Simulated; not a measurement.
A geometry relaxed with B3LYP-D3(BJ)/def2-TZVP, charge 0, multiplicity 1:

```xyz
14

Si    -1.8957     0.2905    -0.6130
C     -0.6881    -1.1274    -0.3866
Si     0.6570    -0.8376     0.9007
Si     1.8989     1.1006     0.4429
H     -2.5135     0.6536     0.6850
H     -2.9730    -0.0728    -1.5649
H     -1.1826     1.4787    -1.1399
H     -0.2107    -1.3323    -1.3497
H     -1.2439    -2.0285    -0.1106
H      0.0370    -0.7071     2.2440
H      1.5822    -1.9999     0.9434
H      2.3700     1.0862    -0.9653
H      1.0791     2.3197     0.6463
H      3.0832     1.1763     1.3340
```

Q: Write the SMILES and the bond lengths and angles.

A: `[SiH3]C[SiH2][SiH3]`
Bonded distances (Å): Si1–C2 1.876, Si1–H5 1.483, Si1–H6 1.483, Si1–H7 1.483, C2–Si3 1.884, C2–H8 1.094, C2–H9 1.094, Si3–Si4 2.347, Si3–H10 1.485, Si3–H11 1.486, Si4–H12 1.485, Si4–H13 1.483, Si4–H14 1.484. Angles (°): C2–Si1–H5 110.3, C2–Si1–H6 111.1, C2–Si1–H7 109.8, H5–Si1–H6 108.6, H5–Si1–H7 108.4, H6–Si1–H7 108.5, Si1–C2–Si3 115.2, Si1–C2–H8 108.4, Si1–C2–H9 109.0, Si3–C2–H8 108.6, Si3–C2–H9 108.5, H8–C2–H9 106.8, C2–Si3–Si4 111.8, C2–Si3–H10 109.5, C2–Si3–H11 110.1, Si4–Si3–H10 109.0, Si4–Si3–H11 108.8, H10–Si3–H11 107.6, Si3–Si4–H12 110.2, Si3–Si4–H13 111.1, Si3–Si4–H14 110.3, H12–Si4–H13 108.3, H12–Si4–H14 108.5, H13–Si4–H14 108.5.
